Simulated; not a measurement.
Mc, 115 electrons, occupied as [Rn] 5f14 6d10 7s1 7p4 (a chosen configuration; the ground configuration is not known).

Calculated with a radial shooting solver on a logarithmic mesh with Libxc functionals: scalar-relativistic Kohn-Sham, BLYP, spin-polarised, spherical densities, finite nucleus; open shells are filled with parallel spins first (spin-orbit coupling, left out, can overturn this in heavy ions); Fermi nuclear charge, rms radius 6.1 fm (estimated from 0.836 A^(1/3) + 0.57 fm).

Energy parts (hartree):
| part | energy |
|---|---|
| total | -50427.7852 |
| kinetic | 68433.9703 |
| electron-nucleus | -135885.5688 |
| Hartree | 17743.9923 |
| exchange-correlation | -720.1790 |

Orbitals (lengths in bohr, moments of r in powers of bohr; <r^-3> diverges for s and p1/2):
| orbital | occ. | eigenvalue (hartree) | <r> | <r^-3> |
|---|---|---|---|---|
| 1s up | 1 | -7602.310 | 0.009300 | - |
| 1s down | 1 | -7602.308 | 0.009300 | - |
| 2s up | 1 | -1569.186 | 0.03910 | - |
| 2s down | 1 | -1569.185 | 0.03910 | - |
| 2p up | 3 | -1154.821 | 0.04012 | 132400 |
| 2p down | 3 | -1154.820 | 0.04012 | 132400 |
| 3s up | 1 | -423.5853 | 0.1025 | - |
| 3s down | 1 | -423.5844 | 0.1025 | - |
| 3p up | 3 | -313.4915 | 0.1131 | 35280 |
| 3p down | 3 | -313.4906 | 0.1131 | 35270 |
| 3d up | 5 | -250.4202 | 0.1048 | 2964 |
| 3d down | 5 | -250.4193 | 0.1048 | 2964 |
| 4s up | 1 | -122.8646 | 0.2186 | - |
| 4s down | 1 | -122.8634 | 0.2186 | - |
| 4p up | 3 | -87.29443 | 0.2478 | 10360 |
| 4p down | 3 | -87.29306 | 0.2478 | 10360 |
| 4d up | 5 | -63.33450 | 0.2562 | 824.2 |
| 4d down | 5 | -63.33304 | 0.2562 | 824.2 |
| 4f up | 7 | -41.60172 | 0.2425 | 193.4 |
| 4f down | 7 | -41.60033 | 0.2425 | 193.5 |
| 5s up | 1 | -32.93424 | 0.4292 | - |
| 5s down | 1 | -32.93212 | 0.4292 | - |
| 5p up | 3 | -21.00760 | 0.5004 | 3025 |
| 5p down | 3 | -21.00540 | 0.5004 | 3025 |
| 5d up | 5 | -12.18647 | 0.5623 | 214.6 |
| 5d down | 5 | -12.18361 | 0.5622 | 214.7 |
| 6s up | 1 | -6.55834 | 0.8614 | - |
| 6s down | 1 | -6.55322 | 0.8613 | - |
| 5f up | 7 | -4.18258 | 0.6558 | 38.19 |
| 5f down | 7 | -4.17892 | 0.6556 | 38.20 |
| 6p up | 3 | -3.22783 | 1.077 | 651.3 |
| 6p down | 3 | -3.22056 | 1.075 | 653.1 |
| 6d up | 5 | -0.86801 | 1.465 | 29.89 |
| 6d down | 5 | -0.84648 | 1.452 | 30.52 |
| 7s up | 1 | -0.74247 | 2.034 | - |
| 7s down | 0 | -0.69876 | 2.026 | - |
| 7p up | 3 | -0.19487 | 3.105 | 59.98 |
| 7p down | 1 | -0.15427 | 3.242 | 54.95 |

The highest occupied level is 7p down at -4.198 eV. The configuration is held as typed, so some empty levels lie below it. The density falls to 0.001 e/bohr^3 at r = 5.00 bohr. The spin density at the nucleus is 3409 e/bohr^3 (1s 7, 2s 5, 3s 2, 4s 0, 5s 2, 6s 0, 7s 3393). Spin moment in Bohr magnetons: 3. The electron density at the nucleus is 5.386e+07 e/bohr^3 (large components only).

Cost: the calculation behind this needed 0.51 s of wall time on one thread (processor not recorded).
